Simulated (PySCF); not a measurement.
PySCF was given this input:
```python
from pyscf import gto, scf, dft

mol = gto.M(
    atom='''
Si    1.66704058   -0.21564473    0.06340929
N     0.00000000    0.00000000    0.00000000
Si   -1.66704058    0.21564473   -0.06340929
H     2.07133989   -1.10699091   -1.03241083
H     2.31973004    1.09264605   -0.08201896
H     2.01821156   -0.81474582    1.35821990
H    -2.29077909   -0.60334976    0.98491125
H    -2.14890177   -0.20387251   -1.38650896
H    -1.96960063    1.63631295    0.15780760
''',
    basis='def2-tzvp',
    spin=1,
    verbose=4,
)

mf = dft.UKS(mol)
mf.xc = 'blyp'
mf = mf.density_fit(auxbasis='def2-universal-jkfit')
mf.kernel()
```

Question: Give the number of basis functions at the level DF-BLYP/def2-TZVP in PySCF.

Answer: 141

Question: Predict the <S^2> from DF-BLYP/def2-TZVP.

Answer: 0.753

Question: Predict the nuclear repulsion energy from DF-BLYP/def2-TZVP.

Answer: 144.6238 Eh

The <S^2> belongs to the state on which the SCF converged, which isn't shown to be the lowest. The number of basis functions and the nuclear repulsion energy don't depend on the electronic state or the functional.
